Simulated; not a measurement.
The gradient vanishes at this geometry of Sn2H4.

```xyz
6

Sn     0.0000     0.0000    -1.5429
Sn     0.0000     0.0000     1.5429
H      0.0000     0.0000    -3.3516
H      0.0000     0.0000     3.3516
H      1.1657     0.0000     0.0000
H     -1.1657     0.0000     0.0000
```
Charge 0, spin multiplicity 1.

Task: A frequency calculation with PBE/def2-TZVP with def2 ECPs, restricted follows. What does it show?

Result: Saddle of order 4, 877i, 335i, 315i, 226i cm⁻¹. Modes (cm⁻¹): 877i, 335i, 315i, 226i, 172, 331, 504, 1056, 1132, 1354, 1491, 1568. The lowest imaginary mode moves mainly H6, H5, H4, H3. Stepping along it and relaxing lowers the energy by 269.8 kJ/mol: the network is kept, and the end is three-dimensional, 7 bonds (2 H with 2 neighbours, 2 Sn with 4 neighbours) (that point against this one: Sn–Sn 3.18 against 3.09 Å; sorted bond angles differing by up to 92°; H–Sn–H–Sn torsions 4/86° against 0/180°), and the point group is then C2v (minimum). Spin–orbit coupling is left out, which matters for heavy atoms.
